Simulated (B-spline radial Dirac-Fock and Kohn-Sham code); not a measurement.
These are calculated numbers from a radial finite-basis atomic code; the model is Dirac-Hartree-Slater photoionisation with all multipoles and Dirac-Fock thresholds. Kinetic energies are from the vacuum level. Open shells are spread statistically over j, without multiplet splitting. Without correlation, outer binding energies are uncertain by a few eV, most for open f shells.

Q: A free atom or ion in its tabulated ground configuration is ionised with 8910 eV photons and gives these photoelectron lines. Identify it and assign the lines.

| kinetic energy (eV) | relative cross section |
| --- | --- |
| 5159.9 | 41.8 |
| 5451.8 | 56.2 |
| 5910.6 | 100.0 |
| 6386.1 | 61.0 |
| 6482.4 | 79.7 |
| 8018.3 | 11.7 |
| 8144.3 | 13.8 |
| 8256.6 | 23.5 |
| 8462.1 | 12.4 |
| 8483.0 | 16.1 |
| 8732.1 | 2.5 |
| 8750.6 | 1.5 |
| 8755.1 | 1.8 |
| 8775.8 | 2.6 |
| 8795.9 | 4.2 |
| 8858.4 | 1.5 |
| 8860.7 | 1.9 |

A: Tl³⁺, [Xe] 4f14 5d10. Binding energies are hν less the kinetic energy: 3s 3750.1 eV, 3p1/2 3458.2 eV, 3p3/2 2999.4 eV, 3d3/2 2523.9 eV, 3d5/2 2427.6 eV, 4s 891.7 eV, 4p1/2 765.7 eV, 4p3/2 653.4 eV, 4d3/2 447.9 eV, 4d5/2 427.0 eV, 5s 177.9 eV, 4f5/2 159.4 eV, 4f7/2 154.9 eV, 5p1/2 134.2 eV, 5p3/2 114.1 eV, 5d3/2 51.55 eV, 5d5/2 49.29 eV.

Q: A free atom or ion in its tabulated ground configuration is ionised with 2380 eV photons and gives these photoelectron lines. Identify it and assign the lines.

| kinetic energy (eV) | relative cross section |
| --- | --- |
| 1429.9 | 20.0 |
| 1559.3 | 24.0 |
| 1679.6 | 59.0 |
| 1890.4 | 70.7 |
| 1912.8 | 100.0 |
| 2175.7 | 4.8 |
| 2188.0 | 41.6 |
| 2192.9 | 52.3 |
| 2221.3 | 5.1 |
| 2243.6 | 11.4 |
| 2310.1 | 8.8 |
| 2312.7 | 12.2 |

A: Pb⁴⁺, [Xe] 4f14 5d10. Binding energies are hν less the kinetic energy: 4s 950.1 eV, 4p1/2 820.7 eV, 4p3/2 700.4 eV, 4d3/2 489.6 eV, 4d5/2 467.2 eV, 5s 204.3 eV, 4f5/2 192.0 eV, 4f7/2 187.1 eV, 5p1/2 158.7 eV, 5p3/2 136.4 eV, 5d3/2 69.95 eV, 5d5/2 67.27 eV.

Q: A free atom or ion in its tabulated ground configuration is ionised with 963 eV photons and gives these photoelectron lines. Identify it and assign the lines.

| kinetic energy (eV) | relative cross section |
| --- | --- |
| 100.6 | 72.5 |
| 127.3 | 100.0 |
| 294.6 | 1.0 |
| 395.0 | 0.69 |
| 546.8 | 4.1 |
| 694.3 | 3.9 |
| 716.7 | 6.4 |
| 860.0 | 0.16 |
| 888.7 | 7.8 |
| 889.2 | 0.79 |
| 892.7 | 10.2 |
| 927.0 | 0.18 |
| 928.7 | 0.28 |

A: Bh³⁺, [Rn] 5f14 6d4. Binding energies are hν less the kinetic energy: 4f5/2 862.4 eV, 4f7/2 835.7 eV, 5s 668.4 eV, 5p1/2 568.0 eV, 5p3/2 416.2 eV, 5d3/2 268.7 eV, 5d5/2 246.3 eV, 6p1/2 103.0 eV, 5f5/2 74.33 eV, 6p3/2 73.80 eV, 5f7/2 70.33 eV, 6d3/2 36.04 eV, 6d5/2 34.27 eV.

Of two of the runs behind this, the shorter took 7.3 s of wall time and the longer 10 s, on one thread of Arm Neoverse N1 or Intel Xeon Platinum 8488C (Sapphire Rapids). The hosts were shared with other jobs, which can slow a run.
